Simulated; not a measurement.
Harmonic frequencies (cm⁻¹) at PBE0-D4/def2-TZVP from the program: 101, 226, 258, 398, 464, 494, 507, 712, 855, 959, 986, 1009, 1033, 1172, 1186, 1233, 1322, 1446, 1501, 2521, 2595, 2995, 3042, 3581.

Q: Which molecule is it?
A. `B[N]1C[NH][Zn]1`
B. `ClC1=[CH][InH][CH2]1`
C. `[F][Zn][GeH]1[CH2][SiH2]1`
D. `C=[CH][SnH2][Br]`

A: A.

Wall-clock times of runs on species here: PBE0-D4/def2-TZVP vibrational analysis (4 runs), 1.7 to 3.5 min each. They ran on 2 to 4 threads of various AMD EPYC and Arm Neoverse processors (where recorded), plus one NVIDIA H100 GPU for one of the runs. Some shared hosts and GPUs; development build.
